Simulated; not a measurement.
Ionisation ladder of americium, from Am44+ to Am65+. Each ion is in the ground configuration listed by NIST, and IE = E(next ion) - E(this ion). Calculated with a radial shooting solver on a logarithmic mesh with Libxc functionals: Dirac Kohn-Sham, exchange-only PBE, spin-unpolarised, spherical densities, finite nucleus; open shells fill j = l - 1/2 first; Fermi nuclear charge, rms radius 5.9048 fm.

| species | configuration | IE, Delta-SCF (eV) | -e(HOMO) (eV) | HOMO | IE, NIST (eV) | kind | error (eV) |
|---|---|---|---|---|---|---|---|
| Am44+ | [Kr] 4d10 4f5 | 2174.7 | 2135.9 | 4f5/2 | 2160 | theory | +14.7 |
| Am45+ | [Kr] 4d10 4f4 | 2252.7 | 2213.5 | 4f5/2 | 2240 | theory | +12.7 |
| Am46+ | [Kr] 4d10 4f3 | 2331.9 | 2292.1 | 4f5/2 | 2320 | theory | +11.9 |
| Am47+ | [Kr] 4d10 4f2 | 2412.0 | 2371.7 | 4f5/2 | 2410 | theory | +2.0 |
| Am48+ | [Kr] 4d10 4f1 | 2493.1 | 2452.4 | 4f5/2 | 2480 | theory | +13.1 |
| Am49+ | [Kr] 4d10 | 2874.2 | 2836.9 | 4d5/2 | 2874 | theory | +0.2 |
| Am50+ | [Kr] 4d9 | 2949.1 | 2911.5 | 4d5/2 | 2946 | theory | +3.1 |
| Am51+ | [Kr] 4d8 | 3024.6 | 2986.7 | 4d5/2 | 3021 | theory | +3.6 |
| Am52+ | [Kr] 4d7 | 3100.6 | 3062.5 | 4d5/2 | 3101 | theory | -0.4 |
| Am53+ | [Kr] 4d6 | 3177.2 | 3138.8 | 4d5/2 | 3178 | theory | -0.8 |
| Am54+ | [Kr] 4d5 | 3254.3 | 3215.7 | 4d5/2 | 3251 | theory | +3.3 |
| Am55+ | [Kr] 4d4 | 3404.0 | 3364.2 | 4d3/2 | 3402 | theory | +2.0 |
| Am56+ | [Kr] 4d3 | 3484.1 | 3444.0 | 4d3/2 | 3479 | theory | +5.1 |
| Am57+ | [Kr] 4d2 | 3564.7 | 3524.3 | 4d3/2 | 3563 | theory | +1.7 |
| Am58+ | [Kr] 4d1 | 3645.9 | 3605.2 | 4d3/2 | 3641 | theory | +4.9 |
| Am59+ | [Kr] | 3961.6 | 3922.8 | 4p3/2 | 3956 | theory | +5.6 |
| Am60+ | [Ar] 3d10 4s2 4p5 | 4039.4 | 4000.5 | 4p3/2 | 4033 | theory | +6.4 |
| Am61+ | [Ar] 3d10 4s2 4p4 | 4117.5 | 4078.4 | 4p3/2 | 4115 | theory | +2.5 |
| Am62+ | [Ar] 3d10 4s2 4p3 | 4195.7 | 4156.6 | 4p3/2 | 4191 | theory | +4.7 |
| Am63+ | [Ar] 3d10 4s2 4p2 | 4659.3 | 4616.3 | 4p1/2 | 4642 | theory | +17.3 |
| Am64+ | [Ar] 3d10 4s2 4p1 | 4745.5 | 4702.4 | 4p1/2 | 4733 | theory | +12.5 |
| Am65+ | [Ar] 3d10 4s2 | 4982.2 | 4940.0 | 4s1/2 | 4960 | theory | +22.2 |

Reference values: NIST Atomic Spectra Database (exp. = measured, semi-emp. = semi-empirical, theory = theoretical value adopted there). The ionisation energy per charge of the ion left behind rises most, in proportion, at Am49+ ([Kr] 4d10), from 50.879 to 57.483 eV. Spin polarisation and multiplet splitting are left out, so open shells lie too high by an amount that depends on their filling.

Beside tabulated values, note that spin-unpolarised runs miss the spin-polarisation part of the exchange energy of open shells.

Timing: 23 timed runs behind this needed 0.07 to 0.12 s of wall time each (median 0.1 s), on one thread (processor not recorded).
